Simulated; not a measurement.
C3H7, charge +1, singlet, geometry from GFN2-xTB (a state made from the parent by changing its charge). Base run: the program with MP2/def2-SVP.

Here is a job for the program.
Input:
```yaml
crystal:
  periodic: [false, false, false]
  atoms:
    - {symbol: C, position_ang: [1.24701992, 0.22197963, 0.19072894]}
    - {symbol: C, position_ang: [0.03215475, -0.27921982, -0.35640899]}
    - {symbol: C, position_ang: [-1.27506950, 0.02159251, 0.12017772]}
    - {symbol: H, position_ang: [1.91425546, -0.61745011, 0.44033137]}
    - {symbol: H, position_ang: [1.12260656, 0.88662236, 1.04259355]}
    - {symbol: H, position_ang: [1.83835994, 0.70493350, -0.60250462]}
    - {symbol: H, position_ang: [0.10928443, -0.94898519, -1.21132822]}
    - {symbol: H, position_ang: [-1.81431902, -0.91369587, 0.33603075]}
    - {symbol: H, position_ang: [-1.89021454, 0.40868774, -0.70680523]}
    - {symbol: H, position_ang: [-1.30460378, 0.69377365, 0.97469641]}
basis:
  gaussian:
    orbitals: def2-SVP
total_charge: 1
magnetization: {spin_polarized: false}
correlation: {method: mp2}
```

Variants of this job, named by their change:

```csv
change,ΔE vs base (mEh),MP2 correlation (Eh),basis functions
base,0.000,-0.39993,77
method = rpa,___,-,77
method = bccd_t,-59.763,-0.39993,77
lower_state_search = off,0.000,-0.39993,77
method = ccsd,___,-0.39993,77
method = ccsd_t,-59.672,-0.39993,77
accuracy = high,-0.001,-0.39994,77
electrons = all,-9.395,-0.40933,77
reference functional = pbe0,___,-,77
electrons = outside_noble_gas,0.000,-0.39993,77
```

Q: What belongs in the gaps?

A: 
- method = rpa, ΔE vs base (mEh): -98.200
- method = ccsd, ΔE vs base (mEh): -46.620
- reference functional = pbe0, ΔE vs base (mEh): -13.192
